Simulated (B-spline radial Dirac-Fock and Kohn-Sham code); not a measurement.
The computed values come from a radial finite-basis atomic code: relaxed Dirac-Fock hole states (ΔSCF) with Breit and QED corrections and a finite nucleus. Free atoms and ions in their tabulated ground configurations, energies from the vacuum level.

Q: Order these levels by binding energy, lowest first.
A. Ag⁶⁺ 2s
B. Cm 3d3/2
C. Ts 4p1/2
D. Rh⁵⁺ 2p3/2
E. Nb³⁺ 2p1/2
F. Db⁺ 3d3/2

A: E (2506.8 eV), D (3094.6 eV), C (3388.1 eV), A (3929.4 eV), B (4235.7 eV), F (5496.2 eV).
